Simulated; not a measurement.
Ionisation ladder of protactinium, from Pa LXXXIX to Pa XCI. Each ion is in the ground configuration listed by NIST, and IE = E(next ion) - E(this ion), with E = 0 for the bare nucleus. Calculated with a radial shooting solver on a logarithmic mesh with Libxc functionals: scalar-relativistic Kohn-Sham, PBEsol, spin-polarised, spherical densities, finite nucleus; open shells are filled with parallel spins first (spin-orbit coupling, left out, can overturn this in heavy ions); Fermi nuclear charge, rms radius 5.6995 fm.

species    configuration  IE, Delta-SCF (eV)  -e(HOMO) (eV)   HOMO  <r> HOMO (bohr)  IE, NIST (eV)    kind  error (eV)
Pa LXXXIX       [He] 2s1               32052          31883  2s up           0.0561          31972  theory       +80.9
Pa XC               [He]              126826         126141     1s           0.0138         126305  theory      +521.7
Pa XCI               1s1              128721         128029  1s up           0.0137         128507  theory      +213.6

Reference values: NIST Atomic Spectra Database (exp. = measured, semi-emp. = semi-empirical, theory = theoretical value adopted there). Errors are taken from the NIST values before rounding. The ionisation energy per charge of the ion left behind rises most, in proportion, at Pa XC ([He]), from 360.14 to 1409.2 eV.

Cost: 3 timed runs behind this took 0.02 to 0.05 s of wall time each, on one thread (processor not recorded).
